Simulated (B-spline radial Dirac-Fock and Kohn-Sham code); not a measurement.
Calculated with a radial B-spline solver, using multi-electron Dirac-Fock with separately optimised hole states, Breit and Lamb-shift corrections added in first order. Free atoms and ions in their tabulated ground configurations, energies from the vacuum level.

**Question.** Order these levels by binding energy, lowest first.
A. Lr⁴⁺ 6s
B. Fr⁷⁺ 5d5/2
C. Sn³⁺ 4p1/2
D. Ge²⁺ 3p1/2
E. Ni⁶⁺ 3d
F. Ra⁵⁺ 5p3/2

**Answer.** A (124.0 eV), E (130.3 eV), C (141.4 eV), B (146.1 eV), D (158.7 eV), F (220.5 eV).
